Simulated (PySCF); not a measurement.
PySCF input for C₅H₅Cl, SMILES C#C/C(Cl)=C\C, PBE/def2-TZVP. Coordinates come from a B3LYP-D3(BJ)/def2-SVP optimisation.

```python
import numpy as np
from pyscf import gto, scf, dft, lo
from pyscf.data import radii
from pyscf.prop.polarizability import rks as pol

mol = gto.M(
    atom='''
    C     2.47285795    0.40709311    0.00000000
    C     1.27992949    0.18170794   -0.00000000
    C    -0.11541896   -0.09733406   -0.00000000
    Cl   -0.51809567   -1.81451054    0.00000000
    C    -1.09804774    0.82334155    0.00000000
    C    -0.88330144    2.30193969    0.00000000
    H     3.52835073    0.60380815    0.00000000
    H    -2.12808474    0.45465973    0.00000000
    H     0.18404161    2.56229017   -0.00000000
    H    -1.35639851    2.76271593    0.88453172
    H    -1.35639851    2.76271593   -0.88453172
    ''',
    basis='def2-TZVP',
    charge=0,
    spin=0,
    symmetry=True,
    max_memory=1600,
    verbose=4,
)
mf = dft.RKS(mol, xc='pbe').density_fit(auxbasis='def2-universal-jkfit')
mf.grids.level = 3
mf.conv_tol = 1e-10
mf.max_cycle = 100
mf.kernel()
mf.analyze()

# [left out here: the lines that compute and print the populations, bond orders and multipoles]
```

It prints:

```
[...]
MO #184 (A' #122), energy= 3.41878119546387 occ= 0
MO #185 (A' #123), energy= 3.47898715382709 occ= 0
MO #186 (A' #124), energy= 3.49818580831077 occ= 0
MO #187 (A' #125), energy= 3.55423278059731 occ= 0
MO #188 (A" #63), energy= 3.55871251877652 occ= 0
MO #189 (A' #126), energy= 3.63927497449275 occ= 0
MO #190 (A" #64), energy= 3.64688813382659 occ= 0
MO #191 (A' #127), energy= 3.71478272698102 occ= 0
MO #192 (A' #128), energy= 3.7809868642879 occ= 0
MO #193 (A' #129), energy= 3.83045339711219 occ= 0
MO #194 (A" #65), energy= 3.84978763133922 occ= 0
MO #195 (A" #66), energy= 3.8919055110763 occ= 0
MO #196 (A' #130), energy= 3.93278010471013 occ= 0
MO #197 (A' #131), energy= 4.00445006288071 occ= 0
MO #198 (A' #132), energy= 4.12062186879391 occ= 0
MO #199 (A" #67), energy= 4.2255113284002 occ= 0
MO #200 (A' #133), energy= 4.23611740366434 occ= 0
MO #201 (A" #68), energy= 4.28521804890915 occ= 0
MO #202 (A' #134), energy= 4.33399110719764 occ= 0
MO #203 (A' #135), energy= 4.45170299450492 occ= 0
MO #204 (A" #69), energy= 4.45949933508746 occ= 0
MO #205 (A' #136), energy= 4.50078581490409 occ= 0
MO #206 (A' #137), energy= 4.6206347218046 occ= 0
MO #207 (A' #138), energy= 4.7017035805039 occ= 0
MO #208 (A' #139), energy= 4.76976800717246 occ= 0
MO #209 (A" #70), energy= 4.83516531376703 occ= 0
MO #210 (A' #140), energy= 4.92285402903654 occ= 0
MO #211 (A' #141), energy= 4.95891198332925 occ= 0
MO #212 (A' #142), energy= 5.21390386421953 occ= 0
MO #213 (A' #143), energy= 5.43877058850627 occ= 0
MO #214 (A" #71), energy= 10.5401649176446 occ= 0
MO #215 (A' #144), energy= 10.6171244272994 occ= 0
MO #216 (A' #145), energy= 11.1455346698787 occ= 0
MO #217 (A' #146), energy= 22.0027200535576 occ= 0
MO #218 (A' #147), energy= 22.042997572389 occ= 0
MO #219 (A' #148), energy= 22.2457941291526 occ= 0
MO #220 (A' #149), energy= 22.6025614395588 occ= 0
MO #221 (A' #150), energy= 23.2639648596077 occ= 0
MO #222 (A' #151), energy= 25.495237472093 occ= 0
 ** Mulliken pop on meta-lowdin orthogonal AOs  **
 ** Mulliken pop  **
pop of  0 C 1s            1.99985
pop of  0 C 2s            1.01299
pop of  0 C 3s            0.00594
pop of  0 C 4s            0.00067
pop of  0 C 5s            0.00015
pop of  0 C 2px           1.13513
pop of  0 C 2py           0.99941
pop of  0 C 2pz           1.01414
pop of  0 C 3px           0.00538
pop of  0 C 3py           0.00066
pop of  0 C 3pz           0.00166
pop of  0 C 4px           0.00188
pop of  0 C 4py           0.00071
pop of  0 C 4pz           0.00052
pop of  0 C 3dxy          0.00049
pop of  0 C 3dyz          0.00000
pop of  0 C 3dz^2         0.00082
pop of  0 C 3dxz          0.00015
pop of  0 C 3dx2-y2       0.00205
pop of  0 C 4dxy          0.00026
pop of  0 C 4dyz          0.00001
pop of  0 C 4dz^2         0.00002
pop of  0 C 4dxz          0.00030
pop of  0 C 4dx2-y2       0.00011
pop of  0 C 4f-3          0.00081
pop of  0 C 4f-2          0.00003
pop of  0 C 4f-1          0.00006
pop of  0 C 4f+0          0.00014
pop of  0 C 4f+1          0.00119
pop of  0 C 4f+2          0.00020
pop of  0 C 4f+3          0.00152
pop of  1 C 1s            1.99984
pop of  1 C 2s            0.94208
pop of  1 C 3s            0.00630
pop of  1 C 4s            0.00077
pop of  1 C 5s            0.00021
pop of  1 C 2px           1.07148
pop of  1 C 2py           0.99426
pop of  1 C 2pz           0.99656
pop of  1 C 3px           0.00506
pop of  1 C 3py           0.00275
pop of  1 C 3pz           0.00076
pop of  1 C 4px           0.00145
pop of  1 C 4py           0.00043
pop of  1 C 4pz           0.00017
pop of  1 C 3dxy          0.00058
pop of  1 C 3dyz          0.00012
pop of  1 C 3dz^2         0.00094
pop of  1 C 3dxz          0.00064
pop of  1 C 3dx2-y2       0.00195
pop of  1 C 4dxy          0.00050
pop of  1 C 4dyz          0.00007
pop of  1 C 4dz^2         0.00004
pop of  1 C 4dxz          0.00025
pop of  1 C 4dx2-y2       0.00013
pop of  1 C 4f-3          0.00086
pop of  1 C 4f-2          0.00007
pop of  1 C 4f-1          0.00008
pop of  1 C 4f+0          0.00024
pop of  1 C 4f+1          0.00108
pop of  1 C 4f+2          0.00032
pop of  1 C 4f+3          0.00147
pop of  2 C 1s            1.99986
pop of  2 C 2s            0.95995
pop of  2 C 3s            0.00463
pop of  2 C 4s            0.00122
pop of  2 C 5s            0.00015
pop of  2 C 2px           1.02000
pop of  2 C 2py           0.89766
pop of  2 C 2pz           1.09499
pop of  2 C 3px           0.00459
pop of  2 C 3py           0.00509
pop of  2 C 3pz           0.00116
pop of  2 C 4px           0.00192
pop of  2 C 4py           0.00125
pop of  2 C 4pz           0.00016
pop of  2 C 3dxy          0.00204
pop of  2 C 3dyz          0.00200
pop of  2 C 3dz^2         0.00263
pop of  2 C 3dxz          0.00074
pop of  2 C 3dx2-y2       0.00173
pop of  2 C 4dxy          0.00020
pop of  2 C 4dyz          0.00010
pop of  2 C 4dz^2         0.00012
pop of  2 C 4dxz          0.00006
pop of  2 C 4dx2-y2       0.00049
pop of  2 C 4f-3          0.00072
pop of  2 C 4f-2          0.00003
pop of  2 C 4f-1          0.00076
pop of  2 C 4f+0          0.00066
pop of  2 C 4f+1          0.00067
pop of  2 C 4f+2          0.00003
pop of  2 C 4f+3          0.00066
pop of  3 Cl 1s           1.99999
pop of  3 Cl 2s           1.99963
pop of  3 Cl 3s           1.87694
pop of  3 Cl 4s           0.00301
pop of  3 Cl 5s           0.00021
pop of  3 Cl 2px          1.99990
pop of  3 Cl 2py          1.99986
pop of  3 Cl 2pz          1.99990
pop of  3 Cl 3px          1.92595
pop of  3 Cl 3py          1.28327
pop of  3 Cl 3pz          1.93275
pop of  3 Cl 4px          0.00240
pop of  3 Cl 4py          0.00458
pop of  3 Cl 4pz          0.00127
pop of  3 Cl 5px          0.00015
pop of  3 Cl 5py          0.00034
pop of  3 Cl 5pz          0.00014
pop of  3 Cl 6px          0.00014
pop of  3 Cl 6py          0.00006
pop of  3 Cl 6pz          0.00006
pop of  3 Cl 3dxy         0.00273
pop of  3 Cl 3dyz         0.00510
pop of  3 Cl 3dz^2        0.00226
pop of  3 Cl 3dxz         0.00026
pop of  3 Cl 3dx2-y2      0.00559
pop of  3 Cl 4dxy         0.00037
pop of  3 Cl 4dyz         0.00006
pop of  3 Cl 4dz^2        0.00001
pop of  3 Cl 4dxz         0.00003
pop of  3 Cl 4dx2-y2      0.00011
pop of  3 Cl 4f-3         0.00029
pop of  3 Cl 4f-2         0.00005
pop of  3 Cl 4f-1         0.00021
pop of  3 Cl 4f+0         0.00010
pop of  3 Cl 4f+1         0.00003
pop of  3 Cl 4f+2         0.00013
pop of  3 Cl 4f+3         0.00027
pop of  4 C 1s            1.99985
pop of  4 C 2s            0.99808
pop of  4 C 3s            0.00366
pop of  4 C 4s            0.00046
pop of  4 C 5s            0.00007
pop of  4 C 2px           1.08420
pop of  4 C 2py           1.01477
pop of  4 C 2pz           0.96974
pop of  4 C 3px           0.00417
pop of  4 C 3py           0.00464
pop of  4 C 3pz           0.00366
pop of  4 C 4px           0.00077
pop of  4 C 4py           0.00078
pop of  4 C 4pz           0.00019
pop of  4 C 3dxy          0.00156
pop of  4 C 3dyz          0.00057
pop of  4 C 3dz^2         0.00189
pop of  4 C 3dxz          0.00038
pop of  4 C 3dx2-y2       0.00087
pop of  4 C 4dxy          0.00027
pop of  4 C 4dyz          0.00013
pop of  4 C 4dz^2         0.00009
pop of  4 C 4dxz          0.00009
pop of  4 C 4dx2-y2       0.00057
pop of  4 C 4f-3          0.00071
pop of  4 C 4f-2          0.00004
pop of  4 C 4f-1          0.00043
pop of  4 C 4f+0          0.00026
pop of  4 C 4f+1          0.00050
pop of  4 C 4f+2          0.00003
pop of  4 C 4f+3          0.00039
pop of  5 C 1s            1.99985
pop of  5 C 2s            1.02675
pop of  5 C 3s            0.00251
pop of  5 C 4s            0.00094
pop of  5 C 5s            0.00003
pop of  5 C 2px           1.14633
pop of  5 C 2py           1.02601
pop of  5 C 2pz           1.12772
pop of  5 C 3px           0.00243
pop of  5 C 3py           0.00313
pop of  5 C 3pz           0.00195
pop of  5 C 4px           0.00023
pop of  5 C 4py           0.00063
pop of  5 C 4pz           0.00011
pop of  5 C 3dxy          0.00031
pop of  5 C 3dyz          0.00081
pop of  5 C 3dz^2         0.00093
pop of  5 C 3dxz          0.00089
pop of  5 C 3dx2-y2       0.00124
pop of  5 C 4dxy          0.00035
pop of  5 C 4dyz          0.00010
pop of  5 C 4dz^2         0.00009
pop of  5 C 4dxz          0.00006
pop of  5 C 4dx2-y2       0.00012
pop of  5 C 4f-3          0.00044
pop of  5 C 4f-2          0.00007
pop of  5 C 4f-1          0.00054
pop of  5 C 4f+0          0.00002
pop of  5 C 4f+1          0.00073
pop of  5 C 4f+2          0.00002
pop of  5 C 4f+3          0.00032
pop of  6 H 1s            0.80899
pop of  6 H 2s            0.00683
pop of  6 H 3s            0.00411
pop of  6 H 2px           0.00103
pop of  6 H 2py           0.00019
pop of  6 H 2pz           0.00021
pop of  7 H 1s            0.85725
pop of  7 H 2s            0.00520
pop of  7 H 3s            0.00288
pop of  7 H 2px           0.00062
pop of  7 H 2py           0.00020
pop of  7 H 2pz           0.00026
pop of  8 H 1s            0.85969
pop of  8 H 2s            0.00393
pop of  8 H 3s            0.00255
pop of  8 H 2px           0.00057
pop of  8 H 2py           0.00013
pop of  8 H 2pz           0.00005
pop of  9 H 1s            0.85919
pop of  9 H 2s            0.00394
pop of  9 H 3s            0.00249
pop of  9 H 2px           0.00015
pop of  9 H 2py           0.00020
pop of  9 H 2pz           0.00039
pop of  10 H 1s           0.85919
pop of  10 H 2s           0.00394
pop of  10 H 3s           0.00249
pop of  10 H 2px          0.00015
pop of  10 H 2py          0.00020
pop of  10 H 2pz          0.00039
 [note: PySCF takes these on meta-Lowdin orbitals]
 ** Mulliken atomic charges  **
charge of    0C =     -0.18726
charge of    1C =     -0.03146
charge of    2C =     -0.00626
charge of    3Cl =     -0.04812
charge of    4C =     -0.09380
charge of    5C =     -0.34567
charge of    6H =      0.17864
charge of    7H =      0.13359
charge of    8H =      0.13308
charge of    9H =      0.13364
charge of   10H =      0.13364
Dipole moment(X, Y, Z, Debye): -0.06163,  1.96606,  0.00000
Mulliken charges [-0.1223  0.0592 -0.0245 -0.1097 -0.1634 -0.332   0.1681  0.1253  0.1373
  0.1311  0.1311] spin [0. 0. 0. 0. 0. 0. 0. 0. 0. 0. 0.]
lowdin charges [-0.0672 -0.1083 -0.4447  0.3854 -0.1698 -0.2874  0.1314  0.1488  0.1371
  0.1373  0.1373] spin [0. 0. 0. 0. 0. 0. 0. 0. 0. 0. 0.]
meta_lowdin charges [-0.1873 -0.0315 -0.0063 -0.0481 -0.0938 -0.3457  0.1786  0.1336  0.1331
  0.1336  0.1336] spin [0. 0. 0. 0. 0. 0. 0. 0. 0. 0. 0.]
IAO charges [-0.2147 -0.0271 -0.0334 -0.0273 -0.1246 -0.4322  0.2075  0.1643  0.1622
  0.1627  0.1627] spin [0. 0. 0. 0. 0. 0. 0. 0. 0. 0. 0.]
bond order C1-C2: Mayer 2.598, Wiberg (Lowdin) 2.856
bond order C1-C3: Mayer -0.052, Wiberg (Lowdin) 0.290
bond order C2-C3: Mayer 1.177, Wiberg (Lowdin) 1.345
bond order C2-Cl4: Mayer -0.004, Wiberg (Lowdin) 0.166
bond order C3-Cl4: Mayer 1.004, Wiberg (Lowdin) 1.590
bond order C1-C5: Mayer 0.103, Wiberg (Lowdin) 0.100
bond order C2-C5: Mayer 0.012, Wiberg (Lowdin) 0.253
bond order C3-C5: Mayer 1.788, Wiberg (Lowdin) 1.872
bond order Cl4-C5: Mayer 0.133, Wiberg (Lowdin) 0.221
bond order C3-C6: Mayer 0.045, Wiberg (Lowdin) 0.215
bond order C5-C6: Mayer 0.998, Wiberg (Lowdin) 1.316
bond order C1-H7: Mayer 0.993, Wiberg (Lowdin) 0.916
bond order C2-H7: Mayer -0.020, Wiberg (Lowdin) 0.124
bond order C3-H8: Mayer 0.010, Wiberg (Lowdin) 0.117
bond order C5-H8: Mayer 0.928, Wiberg (Lowdin) 0.819
bond order C6-H9: Mayer 0.960, Wiberg (Lowdin) 0.886
bond order C6-H10: Mayer 0.947, Wiberg (Lowdin) 0.882
bond order C6-H11: Mayer 0.947, Wiberg (Lowdin) 0.882
dipole / D [-0.0616  1.9661  0.    ] traceless quadrupole (Buckingham) / D A [[ 7.4744 -0.6164 -0.    ]
 [-0.6164 -1.6544  0.    ]
 [-0.      0.     -5.82  ]]
ESP charges [-0.6011  0.3838 -0.3054 -0.0511  0.177  -0.4684  0.3491  0.082   0.1463
  0.1439  0.1439]
Isotropic polarizability 75.6424400636
Polarizability anisotropy 47.619048186
```

Self-consistency was reached.
